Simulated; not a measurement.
Results of a calculation; reference values are marked as such.
Dispersion coefficients C6 (hartree bohr^6) between ground-configuration atoms and ions, from the Casimir-Polder integral (3/pi) of alpha_A(iw) alpha_B(iw). Code: a radial shooting solver on a logarithmic mesh with Libxc functionals. Model: scalar-relativistic Kohn-Sham, exchange-only LDA, spin-polarised, spherical densities, finite nucleus; open shells are filled with parallel spins first (spin-orbit coupling, left out, can overturn this in heavy ions); Fermi nuclear charge, rms radius of each element as measured or else 0.836 A^(1/3) + 0.57 fm. Response by self-consistent Sternheimer equations with the Hartree and adiabatic exchange-only LDA kernel, the relativistic mass of each level held fixed and spin-orbit coupling left out. For heavy and open-shell atoms this level of theory can miss by tens of per cent.

C6,Ti,In3+,Tm2+,Se,Cl3+,Ar,Pd,C+,In,H
Ti,1255,,,,,,,,,
In3+,85.62,16.14,,,,,,,,
Tm2+,165.4,25.16,40.63,,,,,,,
Se,517.4,52.47,92.64,257.1,,,,,,
Cl3+,92.25,13.06,21.55,52.21,11.86,,,,,
Ar,252.4,31.67,53.53,136.8,29.85,76.26,,,,
Pd,528.2,53.35,93.66,254.7,51.82,135.3,255.8,,,
C+,119.6,13.76,23.67,62.67,13.28,34.29,61.94,15.54,,
In,1095,83.35,156.2,468.4,86.76,234.0,476.8,109.8,964.3,
H,107.6,10.03,18.09,52.20,10.31,27.31,51.59,12.61,96.66,10.67

Static polarisabilities (bohr^3): Ti ([Ar] 3d2 4s2) 108.8, In3+ ([Kr] 4d10) 3.625, Tm2+ ([Xe] 4f13) 8.535, Se ([Ar] 3d10 4s2 4p4) 30.31, Cl3+ ([Ne] 3s2 3p2) 4.368, Ar ([Ar]) 12.79, Pd ([Kr] 4d10) 35.02, C+ ([He] 2s2 2p1) 6.375, In ([Kr] 4d10 5s2 5p1) 94.14, H (1s1) 6.436. The combination rule 2 Ca Cb / ((alpha_b/alpha_a) Ca + (alpha_a/alpha_b) Cb) gives 96.41 for Se-Tm2+, against 92.64 from the integral.

Cost: 10 timed runs behind this took 0.08 to 1.8 s of wall time each (median 0.94 s), on one thread (processor not recorded).
